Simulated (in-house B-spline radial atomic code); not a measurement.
Inner levels of radon as electrons are removed. A shift is the extra binding of the orbital against the neutral atom ([Xe] 4f14 5d10 6s2 6p6). The density at the nucleus is averaged over the nuclear charge. Computed with a B-spline radial code for spherical atoms: Dirac-Hartree-Fock, jj configuration that fills j = l - 1/2 first, finite nuclei.

A number in brackets counts the electrons of a j subshell.

```csv
ion,configuration,shift of 2s1/2 (eV),shift of 3p1/2 (eV),shift of 4f7/2 (eV),radius of 2s1/2 (bohr),radius of 3p1/2 (bohr),radius of 4f7/2 (bohr),Σ<r²> (bohr²),change of density at nucleus (bohr⁻³)
Rn17+,[Xe] 4f14 5d3/2(1),360,354.44,344.94,0.062493,0.15316,0.40128,12.706,260.7
Rn18+,[Xe] 4f14,392.98,386.42,375.5,0.062492,0.15314,0.4003,11.697,441.26
Rn19+,[Kr] 4d10 4f14 5s2 5p1/2(2) 5p3/2(3),428.6,420.92,408.28,0.06249,0.15313,0.399,10.846,676.65
Rn20+,[Kr] 4d10 4f14 5s2 5p1/2(2) 5p3/2(2),464.88,456.03,441.56,0.062488,0.15311,0.39768,10.024,918.98
Rn21+,[Kr] 4d10 4f14 5s2 5p1/2(2) 5p3/2(1),501.83,491.73,475.34,0.062486,0.1531,0.39635,9.2284,1168.62
Rn22+,[Kr] 4d10 4f14 5s2 5p1/2(2),539.44,528.04,509.61,0.062484,0.15308,0.395,8.4582,1425.58
Rn23+,[Kr] 4d10 4f14 5s2 5p1/2(1),579.91,566.32,546.23,0.062482,0.15308,0.39355,7.7921,1338.07
Rn24+,[Kr] 4d10 4f14 5s2,621.09,605.21,583.37,0.062479,0.15308,0.39208,7.1466,1242.15
```

Cost: 9 timed runs behind this took 0.78 to 1.9 s of wall time each (median 1.1 s), on one thread (processor not recorded).
